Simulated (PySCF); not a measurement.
C6H4FNO2.
Numbering: `[O:1]=[N+:2]([O-:3])[c:4]1[cH:5][cH:6][cH:7][c:8]([F:9])[cH:10]1` (hydrogens: H11 on C5; H12 on C6; H13 on C7; H14 on C10)

All values: PBE0/def2-SVPD (PySCF, non-relativistic), on one gas-phase PBE0-D3(BJ)/def2-SVP geometry that isn't relaxed in the solvent. The solvent is an IEF-PCM continuum (cavity from Bondi-type radii × 1.2), and excitations are vertical TDDFT with non-equilibrium linear response and a frozen core. Specific hydrogen bonds and non-electrostatic terms are outside this model.

Gas-phase singlets (H = HOMO, L = LUMO):

```tsv
state	E (eV)	λ (nm)	f	leading configurations
S1	3.996	310	0.000	H-2→L 95%
S2	4.346	285	0.033	H→L 93%
S3	4.475	277	0.000	H-3→L 95%
S4	4.984	249	0.178	H-1→L 91%
S5	6.060	205	0.033	H→L+1 36%, H-1→L+1 24%
```

Q: Give the list for cyclohexane (ε = 2.017), n² = 2.04.

A: 
```csv
state,E (eV),λ (nm),f,leading configurations,change by rank (eV)
S1,4.050,306,0.000,H-2→L 96%,+0.054
S2,4.205,295,0.046,H→L 95%,-0.141
S3,4.521,274,0.000,H-3→L 96%,+0.046
S4,4.800,258,0.241,H-1→L 94%,-0.184
S5,6.020,206,0.047,"H→L+1 41%, H-1→L+1 24%",-0.040
```

Q: How does the list change in chloroform (ε = 4.711)?

A: 
| state | E (eV) | λ (nm) | f | leading configurations | change by rank (eV) |
| --- | --- | --- | --- | --- | --- |
| S1 | 4.094 | 303 | 0.001 | H-2→L 95% | +0.098 |
| S2 | 4.113 | 301 | 0.044 | H→L 95% | -0.233 |
| S3 | 4.562 | 272 | 0.000 | H-3→L 96% | +0.087 |
| S4 | 4.706 | 263 | 0.249 | H-1→L 95% | -0.278 |
| S5 | 6.008 | 206 | 0.043 | H→L+1 40%, H-1→L+1 25% | -0.052 |

Q: The ground-state energy changes by -0.186 eV from gas to chloroform. By how much does the total energy of gas-phase S1 change?

A: E(S1) = E(S0) + excitation energy, so it changes by -0.186 + 0.098 = -0.088 eV: it is lowered less than the ground state, which is what a blue shift means. This is the vertical state, with the slow part of the continuum still set for S0.

Q: How do the frontier levels move from gas to chloroform?

A: 
| orbital | gas (eV) | solvent (eV) | change (eV) | Löwdin shares, gas | Löwdin shares, solvent |
| --- | --- | --- | --- | --- | --- |
| LUMO+2 | -0.38 | -0.22 | +0.16 | N2 15 %, C7 15 %, C4 15 %, C8 13 % | C4 16 %, C7 16 %, N2 14 %, C8 13 % |
| LUMO+1 | -1.13 | -0.87 | +0.26 | C6 23 %, C5 18 %, C10 17 %, C8 15 % | C6 24 %, C10 17 %, C5 17 %, C8 15 % |
| LUMO | -2.84 | -2.82 | +0.02 | N2 24 %, O3 19 %, O1 19 %, C7 9 % | N2 26 %, O3 20 %, O1 20 %, C7 8 % |
| HOMO | -8.09 | -7.86 | +0.23 | C5 22 %, C8 20 %, C10 13 %, F9 12 % | C5 22 %, C8 20 %, C10 14 %, F9 11 % |
| HOMO-1 | -8.59 | -8.35 | +0.24 | C7 22 %, C6 20 %, C4 19 %, C10 15 % | C7 23 %, C6 20 %, C4 19 %, C10 14 % |
| HOMO-2 | -8.98 | -9.10 | -0.12 | O3 45 %, O1 43 %, N2 5 % | O3 45 %, O1 43 %, N2 5 % |
| HOMO-3 | -9.38 | -9.48 | -0.10 | O1 37 %, O3 34 %, N2 14 %, C4 10 % | O1 36 %, O3 33 %, N2 14 %, C4 10 % |

The HOMO–LUMO gap goes from 5.25 to 5.04 eV.

Conformer computed: `[O:1]=[N+:2]([O-:3])[c:4]1[cH:5][cH:6][cH:7][c:8]([F:9])[cH:10]1`: O1–N2–C4–C5 180°.

Timing: 3 timed runs behind this (TDDFT PBE0/def2-SVPD; inputs of 14 atoms) took 59 to 88 s of wall time each, on one thread of Intel Xeon Platinum 8259CL. The hosts were shared with other jobs.
